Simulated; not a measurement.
The numbers below are computed, except where a source is named.
Exchange energies: the exact (Fock) value of the Kohn-Sham orbitals and density-functional approximations, in hartree. Species: Zn+ [Ar] 3d10 4s1; P14+ 1s1; Ra [Rn] 7s2; Rf4+ [Rn] 5f14; Sn3+ [Kr] 4d10 5s1. Level of theory: non-relativistic Kohn-Sham, r2SCAN, spin-polarised, spherical densities, point nucleus; meta-GGA in the generalised Kohn-Sham scheme (a radial shooting solver on a logarithmic mesh with Libxc functionals). Every spin shell is full or empty, so the densities are truly spherical. Functionals are evaluated on that one density, not self-consistently.

functional,Zn+,P14+,Ra,Rf4+,Sn3+
exact,-69.3789,-4.68554,-401.334,-527.206,-158.092
LDA,-65.417,-4.0192,-386.49,-509.44,-150.34
B88,-69.630,-4.6450,-401.39,-527.51,-158.08
PBEsol,-67.705,-4.3891,-394.19,-518.73,-154.45
revPBE,-69.445,-4.6564,-400.10,-525.86,-157.59
PW86,-69.694,-4.6691,-399.47,-524.75,-157.74
AM05,-65.791,-4.1695,-387.21,-510.27,-150.89
B86b,-69.643,-4.6323,-401.12,-527.11,-158.03
revTPSS,-69.052,-4.6857,-397.55,-522.59,-156.61
SCAN,-69.687,-4.6858,-401.34,-527.17,-158.34
Tao-Mo,-69.163,-4.6860,-397.82,-522.89,-156.78
TASK,-67.682,-4.6858,-394.09,-518.66,-154.57

Run times: 5 timed runs behind this took 0.04 to 0.26 s of wall time each (median 0.17 s), on one thread (processor not recorded).
